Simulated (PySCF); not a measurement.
Someone meant to run M062X/def2-SV(P) (PySCF) on Li$_{2}$, charge +1, doublet, geometry from GFN2-xTB (such geometries of metal compounds can be far from the true shape) (a state made from the parent by changing its charge; the spin is typed, not shown lowest).

Here is a job for PySCF.
```python
from pyscf import gto, scf, dft

mol = gto.Mole()
mol.atom = '''
Li   -0.00000000   -0.00000000   -1.37032182
Li    0.00000000    0.00000000
'''
mol.basis = 'def2-sv(p)'
mol.charge = 1
mol.spin = 1
mol.verbose = 4
mol.build()

mf = dft.UKS(mol)
mf.xc = 'm062x'
mf.kernel()
mf.analyze()
```

It wrote (shortened):

```
Traceback (most recent call last):
  File "input.py", line 12, in <module>
  File "site-packages/pyscf/gto/mole.py", line 2558, in build
  File "site-packages/pyscf/gto/mole.py", line 394, in format_atom
  File "site-packages/pyscf/gto/mole.py", line 394, in <listcomp>
  File "site-packages/pyscf/gto/mole.py", line 372, in str2atm
ValueError: Coordinates error in Li    0.00000000    0.00000000
```

### Question
What went wrong, and how is it mended?

### Answer
The z coordinate of atom 2 was lost. The program stops before any SCF cycle: `ValueError: Coordinates error in Li    0.00000000    0.00000000`. Mend: give three coordinates.
```diff
 mol.atom = '''
-Li   -0.00000000   -0.00000000   -1.37032182
-Li    0.00000000    0.00000000
+    Li   -0.000000   -0.000000   -1.370322
+    Li    0.000000    0.000000    1.370322
 '''
```
The mended run converges to -14.78618 Eh.
